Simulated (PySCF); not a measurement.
CH5Ge2N. Atoms are numbered in the order given.

```xyz
9

C     -1.5804     0.4897     0.0000
N     -1.5457    -0.7875     0.0000
Ge     0.3339    -1.2111     0.0000
Ge     0.2902     1.2562     0.0000
H     -2.5477     1.0297     0.0000
H      0.7258    -2.0148    -1.2602
H      0.7258    -2.0148     1.2602
H      0.7136     2.0643    -1.2525
H      0.7136     2.0643     1.2525
```

The structure is a stationary point at B3LYP-D3(BJ)/def2-SVP. This is a generated structure with no PubChem entry under its InChIKey; it may be hypothetical.

Calculation: ωB97X/def2-TZVP (PySCF).

ESP charges are fitted to the potential on shells at 1.4 to 2.0 van der Waals radii. Atomic charges (e):

```csv
atom,ESP fit,IAO,Löwdin,meta-Löwdin
C1,0.28,-0.17,-0.41,-0.13
N2,-0.54,-0.47,-0.09,-0.42
Ge3,0.36,0.52,0.32,0.42
Ge4,-0.06,0.32,0.30,…
H5,0.04,0.14,0.11,…
H6,-0.04,-0.09,-0.06,-0.06
H7,-0.04,-0.09,-0.06,-0.06
H8,0.00,-0.08,-0.06,…
H9,0.00,-0.08,-0.06,…
```

Task: Fill in the missing entries. (Estimate from the structure and the level; the computed values follow.)

Result: 
- Ge4, meta-Löwdin: 0.23
- H5, meta-Löwdin: 0.11
- H8, meta-Löwdin: -0.05
- H9, meta-Löwdin: -0.05
